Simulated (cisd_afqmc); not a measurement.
Input (AFQMC/CISD/cc-pV(T+d)Z; cisd_afqmc is a phaseless AFQMC code with CISD trial states that reads the integrals written by the unnamed code): A basis named .json is the Basis Set Exchange file of that set.

Unnamed-code input:
```python
import cisd_afqmc

open("ham.yaml", "w").write("""\
crystal:
  periodic: [false, false, false]
  atoms:
    - {symbol: Si, position_ang: [-0.19963858, -0.10198274, 0.96511827]}
    - {symbol: Cl, position_ang: [0.21665415, 0.11067492, -1.04737714]}
    - {symbol: H, position_ang: [-0.91407235, 1.11229174, 1.43692905]}
    - {symbol: H, position_ang: [-1.05343282, -1.30334773, 1.15284443]}
    - {symbol: H, position_ang: [1.07932467, -0.26265934, 1.70398198]}
basis:
  gaussian:
    orbitals: cc-pV_T+d_Z.json
magnetization: {spin_polarized: false}
correlation: {method: ccsd, electrons: outside_noble_gas, hamiltonian_folder: ham}
""")
rep = cisd_afqmc.dft("ham.yaml")
e_ccsd = rep["correlation"]["coupled_cluster"]["energy"]["hartree"]
out = cisd_afqmc.run("ham", e_ccsd, trial="CISD", walkers=1000, populations=1, threads=12, dt=0.005, steps=40, early=24, settle=10, least=100,
    cut=5e-5, rank_cut=2e-4, target=0.0004, seconds=1000, seed=4, memory=62639, gpu=True)
```

Output:

```
orbitals 110, occupied [7], factors 579 of 700, rank of the doubles 243 of 721
E(HF) = -750.261971
E(CCSD) on the cut factors = -750.619784, shift to the whole factors -0.000012
Energy of the trial state on the determinant = -750.619752
  tau behind 7.2 of longer steps, mean of the populations' last blocks
   2.0  -750.63378
   4.0  -750.63316
   6.0  -750.63279
   8.0  -750.63385
  10.0  -750.63408
  12.0  -750.63486
  14.0  -750.63308
  16.0  -750.63405
  18.0  -750.63432
  20.0  -750.63268
  22.0  -750.63340
blocks 100 (0 outliers left out), error by blocks joined: 1: 0.00012, 2: 0.00015, 4: 0.00019, 8: 0.00022
E(AFQMC/CISD) = -750.63363 +/- 0.00022
```

The error still grows at the longest joins of blocks, or few joins were possible, so the printed bar may be too narrow.
